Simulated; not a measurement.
Reaction (redistribution): `C=C[SiH]1CN1` + `CC1[SiH2]B1F` → `C[SiH]1CN1` + `C=CC1[SiH2]B1F`

Computed with an electronic-structure code on PBE0-D4/def2-TZVP structures; ΔE is electronic, products minus reactants. CBS: MP2 limit from def2 TZ/QZ plus the TZ coupled-cluster correction, frozen cores. DFT in def2-TZVPP. B3LYP here is the variant with VWN-RPA as its local correlation; programs differ in this. One conformer a species, not always the lowest.

`C=C[SiH]1CN1`:

Cartesian coordinates in Å:
```
C -0.847 -1.444 1.150
C -0.065 -0.400 1.412
Si 0.236 0.976 0.212
C 0.996 0.610 -1.415
N -0.459 0.952 -1.357
H -1.371 -1.543 0.204
H -1.001 -2.246 1.866
H 0.420 -0.352 2.386
H 0.343 2.296 0.872
H 1.598 1.312 -1.987
H 1.252 -0.432 -1.612
H -1.103 0.272 -1.730
```

`CC1[SiH2]B1F`:

Z-matrix (Å, degrees):
```
C
C 1 1.510
H 1 1.094 2 111.1
H 1 1.092 2 111.0 3 -119.3
H 1 1.093 2 111.7 3 120.4
Si 2 1.985 1 136.0 3 177.8
B 2 1.512 1 128.5 3 84.0
H 2 1.100 1 113.8 3 -63.8
H 6 1.487 2 121.9 1 -17.1
H 6 1.482 2 109.3 1 114.7
F 7 1.316 2 135.2 1 -17.5
```

`C[SiH]1CN1`:

Cartesian coordinates in Å:
```
C 0.186 1.645 -0.232
Si 0.558 -0.171 -0.388
C -0.119 -1.352 0.832
N -0.683 -1.350 -0.557
H 0.025 2.098 -1.213
H -0.709 1.803 0.373
H 1.019 2.170 0.243
H 1.795 -0.440 -1.157
H -0.753 -0.946 1.620
H 0.354 -2.289 1.117
H -1.672 -1.169 -0.637
```

`C=CC1[SiH2]B1F`:

Z-matrix (Å, degrees):
```
C
C 1 1.465
B 1 1.513 2 127.2
Si 1 2.028 2 135.2 3 -89.1
H 1 1.097 2 114.0 3 154.4
C 2 1.330 1 125.3 3 -159.6
H 2 1.088 1 116.0 3 19.9
F 3 1.316 1 133.5 2 17.9
H 4 1.480 1 106.4 2 -116.5
H 4 1.486 1 122.2 2 13.0
H 6 1.083 2 121.3 1 179.6
H 6 1.086 2 121.6 1 -0.3
```

```json
{"level": "PBE0-D4", "ΔE (kJ/mol)": "-24.2"}
{"level": "ωB97X-V", "ΔE (kJ/mol)": "-20.4"}
{"level": "B3LYP", "ΔE (kJ/mol)": "-24.5"}
{"level": "SCS-MP2/def2-TZVPP", "ΔE (kJ/mol)": "-21.0"}
{"level": "CCSD(T)/def2-TZVPP", "ΔE (kJ/mol)": "-20.7"}
{"level": "HF/def2-QZVPP", "ΔE (kJ/mol)": "-18.7"}
{"level": "SCS-MP2/def2-QZVPP", "ΔE (kJ/mol)": "-21.2"}
{"level": "MP2/CBS(def2)", "ΔE (kJ/mol)": "-24.0"}
```

Problem. What does CCSD(T)/CBS give? (Estimate.)

Solution. The program gave: -21.2 kJ/mol. The listed levels differ from it by -3.0, 0.8, -3.3, 0.2, 0.5, 2.5, 0.0, -2.8 kJ/mol.

Largest T1 diagnostic among the species: 0.014.

CCSD(T)/CBS has its own doubt, a few kJ/mol and more with outer-core shells, so smaller differences from it don't rank the levels.

Wall-clock times of runs on species here (11 to 12 atoms): PBE0-D4/def2-TZVPP single point (4 runs), 2 to 3.3 s each on 2 to 4 threads; wB97X-V/def2-TZVPP single point (4 runs), 5.5 to 9.5 s each on 2 to 4 threads; MP2/def2-QZVPP single point (4 runs), 16 to 28 s each on 2 to 4 threads; PBE0-D4/def2-TZVP relaxation (4 runs), 25 to 60 s each on 2 to 4 threads; PBE0-D4/def2-TZVP vibrational analysis, 2.6 min on 2 threads; CCSD(T)/def2-TZVPP single point (4 runs), 81 s to 6.5 min each on 2 to 4 threads. They ran on various AMD EPYC, Arm Neoverse and Intel Xeon processors. The hosts were shared, so the times are rough. The program was a development build.
